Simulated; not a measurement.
All-electron atom: Hs III in [Rn] 5f14 6d5 7s1.

Calculated with a radial shooting solver on a logarithmic mesh with Libxc functionals: Dirac Kohn-Sham, PBE, spin-unpolarised, spherical densities, finite nucleus; open shells are shared between the two j in proportion to 2j + 1; Fermi nuclear charge, rms radius 5.97 fm (estimated from 0.836 A^(1/3) + 0.57 fm).

Energy parts (eV):
| part | energy |
|---|---|
| total | -1166284.32 |
| kinetic | 1601211.33 |
| electron-nucleus | -3169072.33 |
| Hartree | 419322.59 |
| exchange-correlation | -17745.91 |

Orbitals (lengths in bohr, moments of r in powers of bohr; <r^-3> diverges for s and p1/2; r(90%) holds 90 % of the orbital's charge):
| orbital | occ. | eigenvalue (eV) | <r^2> | r(90%) | <r^4> | <r^-3> | small-component weight |
|---|---|---|---|---|---|---|---|
| 1s1/2 | 2 | -173492.4 | 0.0001601 | 0.0199 | 7.873e-08 | - | 1.88e-01 |
| 2s1/2 | 2 | -34641.49 | 0.002289 | 0.0695 | 9.692e-06 | - | 4.59e-02 |
| 2p1/2 | 2 | -33692.71 | 0.001497 | 0.0589 | 5.157e-06 | - | 4.64e-02 |
| 2p3/2 | 4 | -24860.76 | 0.002647 | 0.0759 | 0.00001385 | 64350 | 3.59e-02 |
| 3s1/2 | 2 | -9192.432 | 0.01503 | 0.169 | 0.0003470 | - | 1.61e-02 |
| 3p1/2 | 2 | -8733.704 | 0.01319 | 0.161 | 0.0002824 | - | 1.61e-02 |
| 3p3/2 | 4 | -6616.510 | 0.01917 | 0.193 | 0.0005761 | 17180 | 1.30e-02 |
| 3d3/2 | 4 | -5896.674 | 0.01409 | 0.171 | 0.0003495 | 3105 | 1.29e-02 |
| 3d5/2 | 6 | -5518.395 | 0.01562 | 0.179 | 0.0004208 | 2133 | 1.22e-02 |
| 4s1/2 | 2 | -2577.916 | 0.06781 | 0.351 | 0.006579 | - | 6.19e-03 |
| 4p1/2 | 2 | -2356.461 | 0.06607 | 0.349 | 0.006393 | - | 6.11e-03 |
| 4p3/2 | 4 | -1762.398 | 0.09053 | 0.407 | 0.01185 | 4945 | 4.91e-03 |
| 4d3/2 | 4 | -1416.329 | 0.08657 | 0.405 | 0.01140 | 867.7 | 4.69e-03 |
| 4d5/2 | 6 | -1316.714 | 0.09368 | 0.420 | 0.01329 | 575.7 | 4.43e-03 |
| 4f5/2 | 6 | -861.5048 | 0.08149 | 0.405 | 0.01128 | 154.5 | 4.08e-03 |
| 4f7/2 | 8 | -832.6664 | 0.08465 | 0.412 | 0.01212 | 140.9 | 3.97e-03 |
| 5s1/2 | 2 | -652.6284 | 0.2669 | 0.688 | 0.09906 | - | 2.28e-03 |
| 5p1/2 | 2 | -556.0022 | 0.2790 | 0.707 | 0.1099 | - | 2.17e-03 |
| 5p3/2 | 4 | -391.4498 | 0.3808 | 0.826 | 0.2050 | 1361 | 1.69e-03 |
| 5d3/2 | 4 | -250.4621 | 0.4395 | 0.899 | 0.2852 | 212.0 | 1.46e-03 |
| 5d5/2 | 6 | -226.7088 | 0.4776 | 0.938 | 0.3374 | 137.5 | 1.36e-03 |
| 6s1/2 | 2 | -123.0767 | 1.178 | 1.45 | 1.964 | - | 6.24e-04 |
| 6p1/2 | 2 | -90.5544 | 1.383 | 1.59 | 2.778 | - | 5.32e-04 |
| 5f5/2 | 6 | -64.1930 | 0.7380 | 1.21 | 0.9607 | 25.07 | 9.13e-04 |
| 6p3/2 | 4 | -59.9088 | 2.059 | 1.94 | 6.236 | 235.1 | 3.59e-04 |
| 5f7/2 | 8 | -59.6992 | 0.7777 | 1.24 | 1.075 | 22.34 | 8.73e-04 |
| 6d3/2 | 2 | -24.3967 | 3.828 | 2.73 | 24.11 | 21.10 | 1.91e-04 |
| 7s1/2 | 1 | -23.7819 | 6.982 | 3.58 | 70.72 | - | 1.05e-04 |
| 6d5/2 | 3 | -22.1268 | 4.337 | 2.92 | 31.05 | 12.82 | 1.67e-04 |
| 7p1/2 | 0 | -16.8732 | 9.684 | 4.24 | 138.6 | - | 7.49e-05 |
| 7p3/2 | 0 | -13.2489 | 14.05 | 5.08 | 286.1 | 28.86 | 5.28e-05 |

The highest occupied level is 6d5/2 at -22.127 eV. The density falls to 0.001 e/bohr^3 at r = 4.00 bohr.

Run time: the calculation behind this took 0.19 s of wall time on one thread (processor not recorded).
